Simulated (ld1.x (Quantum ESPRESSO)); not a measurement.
**Pseudopotential generation for polonium (Po): RRKJ, LDA (PZ), non-relativistic.**

Po, norm-conserving RRKJ (Kleinman–Bylander form), made with ld1.x (Quantum ESPRESSO) 7.5 (LDA (PZ), non-relativistic). Core [Kr] 4d10 4f14 5s2, reference 5p6 5d10 6s2 6p2 (charge +2). Waves: 6s (bound): rc 1.70 bohr; 5p (bound): rc 0.90 bohr; 5d (bound): rc 1.25 bohr. Local part: all-electron potential smoothed inside 1.30 bohr (lloc = -1). Core correction: none.

Occupied shells without a wave of their own: 6p. They enter only through the test configuration that unscreens the potential.

All-electron outer shells of the reference configuration (LDA (PZ), non-relativistic, ld1.x):

```
shell  level (eV)  outermost node (bohr)  outermost maximum (bohr)
   5s     -154.81                   0.48                      0.83
   5p     -117.46                   0.49                      0.88
   5d      -55.61                   0.50                      0.99
   6s      -29.76                   1.07                      1.98
   6p      -21.25                   1.15                      2.24
   5f       -5.86                   0.54                      3.18
```

Q: Does the generator finish with these settings?

A: No. ld1.x (Quantum ESPRESSO) 7.5 stopped with "compute_chi: n is too large": near the origin the numerical χ = (ε − T − V_loc)φ did not join its small-r series within 0.05 bohr.

Time and hardware: the calculation behind this lasted 0.08 s of wall time on one thread (processor not recorded).
